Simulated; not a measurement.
Correlation energies of `FC[S][GaH2]` by basis set

```xyz
8

F     0.6907    0.5380   -1.8345
C     0.6834    1.0294   -0.5510
S     1.1158   -0.2446    0.6533
Ga   -0.8038   -1.3105    0.8136
H    -0.3081    1.4377   -0.3508
H     1.4403    1.8128   -0.4806
H    -2.0113   -0.6599    0.0667
H    -0.8070   -2.6029    1.6833
```

Charge 0, multiplicity 1. Correlated methods include outer-core shells of Ga, which these sets cover unevenly. Scalar relativity is left out up to krypton. The geometry is a stationary point of PBE0-D4/def2-TZVP. It is one conformer, not always the lowest. Frozen core, restricted reference.

```
     basis      HF (Eh)  MP2 corr.  CCSD corr.       (T)  CCSD(T) total
  def2-SVP  -2459.93732   -0.66770    -0.69595  -0.01953    -2460.65280
def2-TZVPP  -2460.49702   -0.82498    -0.85367  -0.03362    -2461.38431
def2-QZVPP  -2460.55495   -1.12422           –         –              –
```

Wall times of runs on this molecule (8 atoms): PBE0-D4/def2-SVP single point, 0.85 s; PBE0-D4/def2-TZVP vibrational analysis, 73 s. They ran on 4 threads of Arm Neoverse V2. The hosts were shared, so the times are rough. The program was a development build.
